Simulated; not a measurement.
Reactions of `C[SiH2][GeH3]`.

Gas-phase electronic energies from the program, PBE0-D4/def2-TZVP geometries. CBS: MP2 limit from def2 TZ/QZ plus the TZ coupled-cluster correction, frozen cores. This one scheme is used for every species. Functionals use def2-TZVPP. def2 core potentials past Kr. For Ge, W outer-core shells are correlated without core-valence functions, which leaves a few kJ/mol of doubt a bond. Scalar relativity is left out up to krypton. One conformer a species, not always the lowest. Close contacts that the SMILES don't draw, and that count in the energies: O···B 1.68 Å in `BCO`.

| reaction | ωB97X-V (eV) | r2SCAN-D4 (eV) | ωB97M-V (eV) | PBE-D4 (eV) | CCSD(T)/CBS(def2) (eV) |
| --- | --- | --- | --- | --- | --- |
| `C[SiH2][GeH3]` + `C[N](C)[W]([OH])(=[S])=[S]` → `C[O][W](=[S])(=[S])[N](C)C` + `[SiH3][GeH3]` | 0.80 | 0.84 | 0.86 | 0.81 | 0.86 |
| `C[SiH2][GeH3]` + `BCO` → `BC(O)[SiH2]C` + GeH₄ | 0.12 | 0.14 | 0.10 | 0.19 | 0.14 |
| `C[SiH2][GeH3]` + `O[SiH2]O` → `O[SiH2][O][GeH3]` + `C[SiH3]` | -0.24 | -0.15 | -0.21 | -0.03 | -0.19 |
| `C[SiH2][GeH3]` + `OB(O)O` → `C[SiH2]OB(O)O` + GeH₄ | -0.86 | -0.82 | -0.88 | -0.64 | -0.84 |
| `C[SiH2][GeH3]` + `NC(=O)S` → `O=C(S)[NH][GeH3]` + `C[SiH3]` | -0.11 | -0.03 | -0.10 | 0.07 | -0.10 |

Largest T1 diagnostic: 0.021, for `C[N](C)[W]([OH])(=[S])=[S]`.

Wall times of runs on species here: PBE0-D4/def2-TZVP vibrational analysis (10 runs), 17 s to 3.6 min each. They ran on 2 to 4 threads of various AMD EPYC, Arm Neoverse and Intel Xeon processors (where recorded), plus one NVIDIA H100 GPU for one of the runs. Some shared hosts and GPUs; development build.
